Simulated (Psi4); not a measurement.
Here is a job for Psi4.
```
memory 2 GB

molecule {
1 1
  Cl   -1.43456791   -0.16093157    0.09373424
  C    -0.00371630    0.60436866   -0.03275166
  Cl    1.43649532   -0.15251592   -0.07674804
  H    -0.01046814    1.70239539   -0.09225541
}

set basis def2-svp
set puream false

energy('ccsd(t)')
print_variables()
```

Task: What is the computed number of basis functions (Psi4 with CCSD(T)/def2-SVP)?

Result: 58

Task: What nuclear repulsion energy does CCSD(T)/def2-SVP give?

Result: 130.0347 Eh

Task: What MP2 correlation energy does CCSD(T)/def2-SVP give?

Result: -0.4351 Eh

Task: What total energy does CCSD(T)/def2-SVP give?

Result: -1914.523957 Ry

Task: What coupled-cluster correlation energy (without the perturbative part) does CCSD(T)/def2-SVP give?

Result: -0.4624 Eh
